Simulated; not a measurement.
```xyz
12

C     0.292   -1.179   -0.845
B    -0.437    0.029   -0.166
O    -1.719    0.364   -0.451
C     0.217    1.002    0.919
N    -0.395    1.986    1.440
S     1.881    0.753    1.467
H    -0.329   -1.716   -1.567
H     0.626   -1.903   -0.094
H     1.194   -0.845   -1.368
H    -2.134   -0.206   -1.103
H    -1.339    2.038    1.056
H     2.144   -0.323    0.713
```

Charge 0, multiplicity 1.

Q: List the CAM-B3LYP/def2-TZVPP orbital energies in eV. (Estimate.)

A: the program gave: Occupied: -2419.96, -523.60, -391.11, -280.31, -278.70, -217.99, -186.71, -162.59, -162.49, -162.36, -30.96, -26.98, -22.86, -21.82, -18.50, -17.19, -15.35, -14.45, -13.71, -13.30, -12.94, -12.42, -11.47, -11.43, -11.22, -8.73, -8.29. Lowest empty: -0.32, 0.87, 2.04, 2.30, 2.76, 2.79, 2.88, 3.31.
